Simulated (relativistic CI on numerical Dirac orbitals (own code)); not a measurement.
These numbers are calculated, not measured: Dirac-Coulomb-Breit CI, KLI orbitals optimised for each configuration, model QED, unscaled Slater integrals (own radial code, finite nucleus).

The strongest absorption lines from the ground level of an ion, among the configurations computed and to levels below about 2470 eV (vacuum wavelength in Å, gf): 8.0628 (0.0007), 8.2213 (0.0012), 11.790 (0.59).

Question: Which ion is it?
A. Lr⁸¹⁺
B. Ts⁹⁵⁺
C. Ds⁸⁸⁺
D. Cm⁷⁴⁺

Answer: C. Ds⁸⁸⁺ has 22 electrons and the ground level 3s2 3p6 3d4 3P_0; the strongest line goes to 3s2 3p5 3d5 3D°_1. The pattern of lines fixes the number of electrons, and along that sequence the line energies rise steadily with the charge (about as its square where n changes within one kind of shell, about linearly where n is kept but much faster in heavy ions where fine structure, which grows about as Z⁴, sets the gap, and irregularly where shells cross), which fixes Z. Configurations outside the model, such as inner-shell arrays, can give stronger lines. At this charge energies of transitions that change n are usually good to better than 1 %, and those within a shell (Δn = 0) to a few per cent.

LS names give the leading component of a level, which can be under half, so a name can repeat, a term be missing and a line seem to break the LS rules.

Timing: the calculation behind this took 2.4 s on one thread (processor not recorded).
